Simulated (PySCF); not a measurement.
Q: Give a PBE0-D3(BJ)/def2-SVP geometry of InChI=1S/C5H9FO/c1-5(2,3)4(6)7/h1-3H3.

A: 
```
atom  x, y, z in Å
C1     0.178    1.348   -0.702
C2    -0.059    0.036    0.038
C3    -0.380   -1.095   -0.949
C4     1.165   -0.341    0.884
C5    -1.239    0.210    0.969
O6    -1.900    1.174    1.152
F7    -1.505   -0.925    1.642
H8     0.372    2.171    0.001
H9     1.045    1.249   -1.371
H10   -0.697    1.627   -1.307
H11    0.470   -1.237   -1.632
H12   -1.266   -0.856   -1.556
H13   -0.565   -2.043   -0.425
H14    1.409    0.450    1.610
H15    0.998   -1.277    1.434
H16    2.037   -0.478    0.227
```

Any rigid rotation of these coordinates is as good. Atoms count from 1 in this order. The 4 C–C bonds span 1.513 Å (C2–C5, drawn single) to 1.535 Å (C2–C4, drawn single), a spread of 0.022 Å. Of the pairs four or more bonds apart, F7···H13 is among the closest relative to their van der Waals radii: 2.53 Å, 95 % of the sum of Bondi's values.

Bonds between heavy atoms (Å): C1–C2 1.525, C2–C3 1.535, C2–C4 1.535, C2–C5 1.513, C5=O6 1.183, C5–F7 1.346.

Computed with PBE0-D3(BJ)/def2-SVP geometry optimisation, gas phase (PySCF 2.14.0).

Point group: Cs (every atom within 0.08 Å of its image). Stationary, but not proved a minimum.

Cost: the PBE0-D3(BJ)/def2-SVP geometry optimisation behind this (16 atoms in its input) took 2.2 min of wall time on one thread of Intel Xeon Platinum 8175M, with a peak memory of 0.59 GiB. The host was shared with other jobs, which can slow a run.
